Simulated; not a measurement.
Computed with an electronic-structure code on PBE0-D4/def2-TZVP structures; ΔE is electronic, products minus reactants. CBS: MP2 limit from def2 TZ/QZ plus the TZ coupled-cluster correction, frozen cores. Each species was taken in one conformer, which may not be the lowest. Close contacts that the SMILES don't draw, and that count in the energies: F···B 1.84 Å in `B[SiH2][SiH2]CF`.

Consider the cleavage of the B–Si bond: `B[SiH2][SiH2]CF` + `NC(=O)S` → `BNC(=O)S` + `FC[SiH2][SiH3]`.

```
          species  MP2/CBS(def2) energy (Eh)
`B[SiH2][SiH2]CF`                 -745.46011
        `NC(=O)S`                 -567.45563
       `BNC(=O)S`                 -592.86047
 `FC[SiH2][SiH3]`                 -720.10596
```

Work out ΔE.

ΔE = (-592.86047) + (-720.10596) − (-745.46011) − (-567.45563) = -0.05069 Eh = -1.38 eV. CCSD(T)/CBS gives -1.35 eV.

Largest T1 diagnostic among the species: 0.016.

The D4 term adds +0.07 eV with B3LYP and +0.03 eV with PBE0; it sums over pairs of atoms, weighted by their polarisabilities, and B3LYP, whose exchange is more repulsive, gets the larger term. From PBE to PBE0 (25 % exact exchange), in def2-TZVPP and without D4, ΔE moves by −0.06 eV. In def2-TZVPP, CCSD(T) changes the Hartree–Fock value by +0.37 eV (the triples alone add +0.05 eV) and MP2 changes it by +0.34 eV.

B3LYP here is the variant with VWN-RPA as its local correlation; programs differ in this.

Wall-clock times of runs on species here (7 to 13 atoms): PBE0-D4/def2-TZVPP single point (4 runs), 1.9 to 3.4 s each on 2 to 4 threads; PBE0-D4/def2-TZVP vibrational analysis (2 runs), 62 s to 1.7 min each on 2 threads. They ran on Arm Neoverse V2 or Intel Xeon Platinum 8559C. The hosts were shared, and the program was a development build.
